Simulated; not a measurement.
Results of a calculation; reference values are marked as such.
Po LXVIII, 17 electrons, occupied as [Ne] 3s2 3p5 (the NIST ground configuration).

Level of theory: non-relativistic Kohn-Sham, TPSS, spin-polarised, spherical densities, point nucleus; open shells are filled with parallel spins first (spin-orbit coupling, left out, can overturn this in heavy ions); meta-GGA in the generalised Kohn-Sham scheme; relativity is left out, which matters for an element this heavy (a radial shooting solver on a logarithmic mesh with Libxc functionals).

Energy parts (hartree):
total: -15513.5729
kinetic: 15512.7611
electron-nucleus: -32319.8324
Hartree: 1473.0303
exchange-correlation: -179.5320

Orbitals (lengths in bohr, moments of r in powers of bohr; <r^-3> diverges for s and p1/2; r(max) is where P^2 peaks):
\begin{tabular}{lrrrrrr}
orbital & occ. & eigenvalue (hartree) & <r^2> & r(max) & <r> & <r^-3> \\ \hline
1s up & 1 & -3255.262 & 0.0004332 & 0.01196 & 0.01801 & - \\
1s down & 1 & -3255.117 & 0.0004332 & 0.01196 & 0.01801 & - \\
2s up & 1 & -710.9575 & 0.006549 & 0.06451 & 0.07483 & - \\
2s down & 1 & -710.8866 & 0.006547 & 0.06451 & 0.07482 & - \\
2p up & 3 & -694.3708 & 0.004815 & 0.04998 & 0.06317 & 21550 \\
2p down & 3 & -694.2336 & 0.004815 & 0.04999 & 0.06317 & 21540 \\
3s up & 1 & -290.6173 & 0.03525 & 0.1682 & 0.1762 & - \\
3s down & 1 & -290.2056 & 0.03528 & 0.1682 & 0.1763 & - \\
3p up & 3 & -284.0466 & 0.03175 & 0.1570 & 0.1661 & 5647 \\
3p down & 2 & -283.6229 & 0.03178 & 0.1571 & 0.1661 & 5644 \\
3d up & 0 & -273.8636 & 0.02334 & 0.1212 & 0.1425 & 1035 \\
3d down & 0 & -273.5308 & 0.02333 & 0.1211 & 0.1425 & 1036 \\
4s up & 0 & -156.3889 & 0.1178 & 0.3285 & 0.3239 & - \\
4s down & 0 & -156.2567 & 0.1180 & 0.3286 & 0.3241 & - \\
\end{tabular}

The highest occupied level is 3p down at -7717.8 eV. Summed over all electrons, <r^2> = 0.2722 bohr^2, which gives a Langevin (diamagnetic) susceptibility term of -0.216 x 10^-6 cm^3/mol. The density falls to 0.001 e/bohr^3 at r = 0.52 bohr. Spin moment in Bohr magnetons: 1. The spin density at the nucleus is 7.35 e/bohr^3 (1s -4.86, 2s 1.93, 3s 10.28). The electron density at the nucleus is 4.263e+05 e/bohr^3. Virial ratio -V/T = 2.00005. For comparison, the ionisation energy in NIST's Atomic Spectra Database is 7950 eV (theoretical). In exact Kohn-Sham theory the highest level is minus the ionisation energy; the functional's error, spin-orbit coupling or QED terms that a run lacks, the filling of open shells and the uncertainty of a tabulated value can all part the two.

The calculation behind this needed 0.08 s of wall time on one thread (processor not recorded).
